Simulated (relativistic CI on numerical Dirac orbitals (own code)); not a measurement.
# What each ingredient does to the levels of Db68+

Base calculation: Dirac-Coulomb-Breit CI, KLI orbitals optimised for each configuration, a model potential for QED, unscaled Slater integrals.

Configuration list (outside the closed core [Ar] 3d10): 4s²4p⁶4d, 4s²4p⁶4f, 4s²4p⁵4d², 4s²4p⁵4d4f, 4s4p⁶4d², 4s4p⁶4d4f, 4s²4p⁶5s, 4s²4p⁶5p, 4s²4p⁶5d, 4s²4p⁵4d5s, 4s²4p⁶5f, 4p⁶4d²4f, 4s4p⁶4f5s, 4s²4p⁶5g, 4s²4p⁵4d5p, 4s²4p⁵4d5d, 4s4p⁶4d5s, 4p⁶4d³, 4p⁵4d⁴, 4p⁵4d³4f, 4p⁶4d4f², 4p⁶4f³, 4p⁵4d²4f², 4p⁵4d4f³, 4p⁶4f²5s, 4s4p⁶4f², 4s4p⁵4f³, 4s4p⁶4f5p, 4s4p⁵4f²5p, 4p⁶4f²5p. Double excitations out of closed p, d and f shells are left out; levels of such configurations are missing from the list, as are those of other unlisted configurations, and high levels can miss mixing partners. These lack a partner that the ground configuration has and come out too high: 4s²4p⁵4d5s, 4s²4p⁵4d5p, 4s²4p⁵4d5d, 4s²4p⁶5d, 4s²4p⁶5f.

Variants: (1) valence Slater integrals scaled by 0.9; (2) configuration mixing switched off; (3) non-relativistic limit. Shifts of the energy above 4s²4p⁶4d ²D3/2, in eV, for the lowest level and the first level of each name with at least 55 % of one term (blank where a level changes its place among those of its configuration and J or its character, or is not in the variant):

| Level | Base | Δ(1) | Δ(2) | Δ(3) |
| --- | --- | --- | --- | --- |
| 4s²4p⁶4d ²D3/2 | 0.000 | 0.000 | 0.000 | 0.000 |
| 4s²4p⁶4d ²D5/2 | 118.823 | +0.010 | +0.019 | -118.823 |
| 4s²4p⁵4d² ⁴D°1/2 | 275.673 | +1.216 | -2.435 | -39.295 |
| 4s²4p⁵4d² ⁴G°9/2 | 390.152 | +1.180 | -2.074 | -145.809 |
| 4s²4p⁵4d² ²H°11/2 | 397.698 | +0.412 | -1.997 |  |
| 4s²4p⁵4d² ²G°9/2 | 411.028 | -0.913 | -2.302 |  |
| 4s²4p⁵4d² ²P°1/2 | 441.003 | -4.001 | -2.256 | -183.605 |
| 4s²4p⁶4f ²F°5/2 | 469.270 | -4.003 | -22.433 | -126.311 |
| 4s²4p⁶4f ²F°7/2 | 479.669 | +0.734 | +4.280 | -136.710 |
| 4s²4p⁵4d² ⁴G°11/2 | 508.233 | +1.026 | -1.997 |  |
| 4s²4p⁵4d4f ⁴G5/2 | 700.010 | +2.867 | -2.394 | -150.769 |
| 4s²4p⁵4d4f ⁴D1/2 | 716.870 | +1.228 | -2.235 | -157.323 |

At this charge energies of transitions that change n are usually good to better than 1 %, and those within a shell (Δn = 0) to a few per cent.

Ionisation energy from the two ground configurations alone: base 4896.75 eV. The NIST ASD value (theoretical) is 4900 eV.

LS names give the leading component of a level, which can be under half, so a name can repeat, a term be missing and a line seem to break the LS rules.

Time and hardware: 4 timed runs behind this took 14 to 17 s of wall time each, on one thread of Intel Xeon Platinum 8375C (Ice Lake). The hosts were shared with other jobs, which can slow a run.
